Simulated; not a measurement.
Ionisation ladder of platinum, from Pt LXVII to Pt LXXVIII. Each ion is in the ground configuration listed by NIST, and IE = E(next ion) - E(this ion), with E = 0 for the bare nucleus. All-electron calculation, scalar-relativistic Kohn-Sham, LDA (Slater exchange, VWN5 correlation), spin-polarised, spherical densities, finite nucleus; open shells are filled with parallel spins first (spin-orbit coupling, left out, can overturn this in heavy ions); Fermi nuclear charge, rms radius 5.427 fm. Program: a radial shooting solver on a logarithmic mesh with Libxc functionals.

species     configuration  E (hartree)  IE, Delta-SCF (eV)  -e(HOMO) (eV)     HOMO  <r> HOMO (bohr)  IE, NIST (eV)    kind  error (eV)
Pt LXVII         [Ne] 3s2  -13011.2657              7979.8         7924.2       3s            0.171           7960  theory       +19.8
Pt LXVIII        [Ne] 3s1  -12718.0118              8121.3         8065.6    3s up            0.171           8100  theory       +21.3
Pt LXIX              [Ne]  -12419.5580             18055.1        17887.3       2p           0.0640          17540  theory      +515.1
Pt LXX       [He] 2s2 2p5  -11756.0468             18406.0        18239.4  2p down           0.0636          17890  theory      +516.0
Pt LXXI      [He] 2s2 2p4  -11079.6403             18750.2        18587.5  2p down           0.0633          18280  theory      +470.2
Pt LXXII     [He] 2s2 2p3  -10390.5829             19215.5        19041.1    2p up           0.0628          18630  theory      +585.5
Pt LXXIII    [He] 2s2 2p2   -9684.4276             19576.2        19403.0    2p up           0.0625          20840  theory     -1263.8
Pt LXXIV     [He] 2s2 2p1   -8965.0156             19930.0        19760.8    2p up           0.0621          21280  theory     -1350.0
Pt LXXV          [He] 2s2   -8232.6032               21882          21749       2s           0.0695          21840  theory       +42.4
Pt LXXVI         [He] 2s1   -7428.4416               22239          22104    2s up           0.0692        22205.7  theory       +33.1
Pt LXXVII            [He]   -6611.1805               89191          88652       1s           0.0171        88955.1  theory      +236.3
Pt LXXVIII            1s1   -3333.4585               90708          90165    1s up           0.0170        90659.8  theory       +48.2

Reference values: NIST Atomic Spectra Database (exp. = measured, semi-emp. = semi-empirical, theory = theoretical value adopted there). The ionisation energy per charge of the ion left behind rises most, in proportion, at Pt LXXVII ([He]), from 292.62 to 1158.3 eV. Open shells are spherical and high-spin; term and fine-structure splittings are not resolved. Spin-orbit splitting is averaged out at the scalar-relativistic level.

Run times: 12 timed runs behind this took 0.05 to 0.14 s of wall time each (median 0.1 s), on one thread (processor not recorded).
